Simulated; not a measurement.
Results at the PBE0-D4/def2-TZVP geometry: LUMO energy (ωB97M-V/def2-TZVPP) 0.92 eV; LUMO energy (B3LYP/def2-TZVPP) -1.29 eV; HOMO–LUMO gap (B3LYP/def2-TZVPP) 7.19 eV.

Each molecule was computed in one conformer, which needn't be the lowest.

Problem. Which molecule gave them?
A. `C[O][Sn]([NH]C(C)C)([O]C)[O]C`
B. `C[O][SnH]([SH])[Cl]`
C. `[OH][SnH2][Br]`
D. `[OH][SnH]([OH])[OH]`

Solution. D. The others give `C[O][SnH]([SH])[Cl]`: 0.46, -1.82, 5.85; `[OH][SnH2][Br]`: 0.74, -1.41, 6.67; `C[O][Sn]([NH]C(C)C)([O]C)[O]C`: 0.98, -1.24, 5.58.

B3LYP here is the variant with VWN-RPA as its local correlation; programs differ in this.

Wall times of runs on species here: PBE0-D4/def2-TZVP vibrational analysis (3 runs), 69 s to 2.4 min each. They ran on 2 to 4 threads of Arm Neoverse V2 (where recorded). Some shared hosts; development build.
